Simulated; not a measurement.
Species: the curium ion Cm+. Configuration: [Rn] 5f7 7s2 (the NIST ground configuration). All-electron calculation, scalar-relativistic Kohn-Sham, PBE, spin-polarised, spherical densities, point nucleus; open shells are filled with parallel spins first (spin-orbit coupling, left out, can overturn this in heavy ions); hard spherical wall at 8 bohr. Program: a radial shooting solver on a logarithmic mesh with Libxc functionals.

Local quantities along the radius. ELF = 1/(1 + alpha^2) is the electron localisation function; alpha = (tau - tau_W)/tau_unif compares the Pauli kinetic energy density with that of the uniform gas (summed over spins). tau is taken from the large components.

```
   r/bohr * ELF (the largest magnitude, 1, reaches the edge; | marks zero)
0.0009639 |                                                      *
 0.001317 |                                                      *
 0.001785 |                                                      *
 0.002419 |                                                      *
 0.003278 |                                                      *
 0.004478 |                                                      *
 0.006069 |                                                     *
 0.008225 |                                                 *
  0.01115 |                                     *
  0.01511 |                     *
  0.02064 |                   *
  0.02797 |                                *
  0.03791 |                                        *
  0.05138 |                                *
  0.07019 |                  *
  0.09513 |                               *
   0.1289 |                                     *
   0.1747 |                  *
   0.2368 |                            *
   0.3235 |                                      *
   0.4384 |                  *
   0.5942 |                           *
   0.8053 |                                *
      1.1 |                       *
    1.491 |                             *
    2.021 |                      *
    2.739 |          *
    3.712 |                           *
    5.071 |                                                  *
    6.872 |                                                    *
```

On this mesh the ELF has minima near r = 0.018, 0.070, 0.20, 0.51, 1.1, 2.7 bohr, which separate the shells, and maxima near 0.038 (0.75), 0.11 (0.69), 0.32 (0.70), 0.69 (0.64), 1.5 (0.54), 5.9 (0.96).

Run time: the run behind this needed 0.51 s on one thread (processor not recorded).
